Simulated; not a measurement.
`CBS[SiH2]C` + `BN[SiH3]` → `BN([SiH3])[SiH2]C` + `CBS`  (ligand exchange at the Si–S bond)

Gas-phase electronic energies from the program, PBE0-D4/def2-TZVP geometries. CCSD(T)/CBS adds triple-zeta CCSD(T) − MP2 to the extrapolated MP2 energy (def2 sets, frozen cores). DFT in def2-TZVPP. B3LYP here is the variant with VWN-RPA as its local correlation; programs differ in this. One conformer a species, not always the lowest.

Is it downhill or uphill in electronic energy at CCSD(T)/CBS, and by how much? (An estimate is asked.)

The program gave: Uphill: ΔE = +2.2 kcal/mol.

What do these levels give: PBE-D4, r2SCAN-D4, r2SCANh-D4, BHLYP-D4, revPBE, BLYP, B3LYP, LC-ωPBE, RPA@PBE/def2-TZVPP, CCSD/def2-SVP, SCS-MP2/def2-TZVPP, CCSD/CBS(def2)? (Best estimate.)

Computed: PBE-D4 4.1, r2SCAN-D4 3.1, r2SCANh-D4 3.0, BHLYP-D4 1.4, revPBE 5.4, BLYP 3.6, B3LYP 3.1, LC-ωPBE 3.2, RPA@PBE/def2-TZVPP 0.7, CCSD/def2-SVP 1.2, SCS-MP2/def2-TZVPP 1.6, CCSD/CBS(def2) 2.0 kcal/mol.

Largest T1 diagnostic among the species: 0.013.

At CCSD(T), def2-SVP lies −1.0 kcal/mol from the extrapolated value and def2-TZVPP −0.7 kcal/mol. From BLYP to BHLYP (50 % exact exchange), in def2-TZVPP and without D4, ΔE moves by −1.4 kcal/mol.

Wall-clock times of runs on species here: PBE0-D4/def2-TZVP vibrational analysis (4 runs), 32 s to 4.5 min each. They ran on 2 to 4 threads of AMD EPYC 7R13 or Arm Neoverse V2 (where recorded), plus one NVIDIA H100 GPU for one of the runs. Some shared hosts and GPUs; development build.
